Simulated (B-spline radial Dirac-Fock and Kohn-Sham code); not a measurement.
## 6d3/2 photoionisation of Hs⁺ near threshold

System: Hs⁺, [Rn] 5f14 6d5 7s2 (predicted ground configuration). The computed 6d3/2 threshold is 18.94 eV; without correlation, outer thresholds are uncertain by 1 to 2 eV. With an open shell the threshold is an average over the terms of the final ion.

Input of the calculation (task.json; shells as n, l, electrons):

```json
{"items": [{
  "Z": 108,
  "q": 1,
  "cfg": [[1, 0, 2], [2, 0, 2], [2, 1, 6], [3, 0, 2], [3, 1, 6], [3, 2, 10], [4, 0, 2], [4, 1, 6], [4, 2, 10], [4, 3, 14], [5, 0, 2], [5, 1, 6], [5, 2, 10], [5, 3, 14], [6, 0, 2], [6, 1, 6], [6, 2, 5], [7, 0, 2]],
  "A": 269,
  "rrms": 5.9666,
  "do": ["binding", "quiet", "photo", "scan"],
  "hv": [40.1, 86.8, 100, 129.0, 200, 600, 1000, 1150.0, 1253.6, 13200.0, 15000, 19800.0, 24500.0, 30000, 63400.0, 100000]
}]}
```

Command: `python xray_run.py task.json out`

The computed values come from a radial B-spline solver: Dirac-Hartree-Slater photoionisation with all multipoles and Dirac-Fock thresholds. Interchannel coupling and autoionising resonances are not included, so magnitudes near threshold are approximate.

Q: How do σ and β run from threshold to 400 eV kinetic energy?

A: The cross section shows no minimum in this range. Its largest value, 13.3 Mb, lies 5 eV above threshold. β ranges from -0.78 (at 400.0 eV) to 1.85.

```csv
kinetic energy (eV),σ (Mb),β
1.5,11.8,0.46
1.9,12.1,0.42
2.3,12.5,0.38
2.9,12.8,0.35
3.7,13.1,0.32
4.6,13.3,0.31
5.7,13.3,0.31
7.2,13.0,0.32
9.0,12.1,0.35
11.2,10.8,0.39
14.0,8.94,0.45
17.5,6.94,0.52
21.9,5.04,0.61
27.4,3.45,0.70
34.2,2.25,0.82
42.8,1.40,0.95
53.5,0.830,1.11
66.9,0.469,1.30
83.7,0.253,1.51
104.7,0.132,1.71
130.9,0.0668,1.85
163.6,0.0325,1.76
204.6,0.0160,1.15
255.8,0.00959,0.04
319.9,0.00768,-0.69
400.0,0.00716,-0.78
```
